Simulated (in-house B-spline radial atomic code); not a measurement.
Po8+: [Xe] 4f14 5d7 7g1 (an excited or competing configuration)

All numbers are computed (Dirac-Hartree-Fock, average of configuration; Fermi nucleus of rms radius 5.5628 fm) with an all-electron radial atomic-structure program (B-spline basis), not measured.

Screening seen three ways: the hydrogenic charge with the same mean radius, Z_r = [3n² - l(l+1)]/(2<r>), the one with the same energy, Z_e = n√(-2ε), and Slater's rules. Values are occupation-weighted means over j. An effective charge above Z reflects the relativistic contraction of the inner shells.

| shell | electrons | ε (eV) | <r> (bohr) | Z_r | Z_e | Slater |
| --- | --- | --- | --- | --- | --- | --- |
| 1s | 2 | -93871 | 0.01554 | 96.53 | 83.06 | 83.70 |
| 2s | 2 | -17206 | 0.06464 | 92.82 | 71.12 | 79.85 |
| 2p | 6 | -14874 | 0.05907 | 84.64 | 66.13 | 79.85 |
| 3s | 2 | -4350.2 | 0.1679 | 80.42 | 53.64 | 72.75 |
| 3p | 6 | -3666.1 | 0.1697 | 73.66 | 49.24 | 72.75 |
| 3d | 10 | -2906.9 | 0.1552 | 67.65 | 43.85 | 62.85 |
| 4s | 2 | -1153 | 0.3696 | 64.93 | 36.82 | 56.25 |
| 4p | 6 | -922.35 | 0.3925 | 58.60 | 32.93 | 56.25 |
| 4d | 10 | -637 | 0.4131 | 50.83 | 27.37 | 44.85 |
| 4f | 14 | -332.07 | 0.426 | 42.26 | 19.76 | 33.45 |
| 5s | 2 | -322.95 | 0.8068 | 46.48 | 24.36 | 26.35 |
| 5p | 6 | -251.51 | 0.896 | 40.74 | 21.50 | 26.35 |
| 5d | 7 | -163.73 | 1.067 | 32.34 | 17.35 | 13.90 |
| 7g | 1 | -23.116 | 6.754 | 9.40 | 9.12 | - |

The least bound orbital is 7g7/2 at -23.11 eV, and it is also the most diffuse (<r> = 6.756 bohr).

Spin-orbit splittings of the orbital energies (j = l + 1/2 above j = l - 1/2 when positive): 2p 2460 eV, 3p 559.6 eV, 3d 117.1 eV, 4p 140.7 eV, 4d 26.54 eV, 4f 6.175 eV, 5p 29.45 eV, 5d 4.209 eV, 7g -0.009544 eV.

For the 1s electron the small component carries 10.3 % of the norm, the zero-frequency Breit interaction raises the level by 372.9 eV, self-energy by 244.5 eV, and vacuum polarisation lowers it by 53.78 eV.

Run time: the run behind this took 2.5 s (wall time) on one thread (processor not recorded).
